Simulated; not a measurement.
Reactions of `[OH][InH][SH]`.

Gas-phase electronic energies from the program, PBE0-D4/def2-TZVP geometries. CCSD(T)/CBS adds triple-zeta CCSD(T) − MP2 to the extrapolated MP2 energy (def2 sets, frozen cores). This one scheme is used for every species, atoms too. No spin–orbit coupling; open shells (•) take unrestricted orbitals. Spin–orbit coupling would lower the free atoms: a little for O, S; strongly for In. def2 core potentials past Kr. Bonds to Br, In are less sure, by a few kJ/mol each and by 10 to 20 or more in all where they break to atoms, as the def2 sets lack core-valence functions. Scalar relativity is left out up to krypton. One conformer a species, not always the lowest.

Problem. Order these by ΔE at CCSD(T)/CBS, lowest first. (Estimate.)
A. `[OH][InH][SH]` + `C[NH][Al]([OH])[SH]` → `[OH][In]([OH])[SH]` + `C[NH][AlH][SH]`
B. `[OH][InH][SH]` + CH₄ → `[CH3][InH][SH]` + H₂O
C. `[OH][InH][SH]` + HCl → `[OH][InH][Cl]` + H₂S
D. `[OH][InH][SH]` → 3 H• + In• + O• + S•
E. `[OH][InH][SH]` + H₂O → `[OH][InH][OH]` + H₂S
F. `[OH][InH][SH]` + HBr → `[OH][InH][Br]` + H₂S
G. `[OH][InH][SH]` → `[OH][InH]`• + `[SH]`•
H. `[OH][InH][SH]` + CH₃NH₂ → `C[NH][InH][OH]` + H₂S

Solution. F (-43.5 kJ/mol), C (-30.5 kJ/mol), B (+53.3 kJ/mol), E (+61.3 kJ/mol), H (+81.2 kJ/mol), A (+106.9 kJ/mol), G (+333.8 kJ/mol), D (+1669.9 kJ/mol).

Largest T1 diagnostic: 0.021, for `[OH][InH]`•.

Wall-clock times of runs on species here (2 to 11 atoms): PBE0-D4/def2-TZVP relaxation (17 runs), 0.6 to 53 s each; PBE0-D4/def2-TZVP vibrational analysis (15 runs), 0.8 s to 10 min each. They ran on 2 to 4 threads of various AMD EPYC and Arm Neoverse processors (where recorded). Some hosts were shared, so the times are rough. The program was a development build.
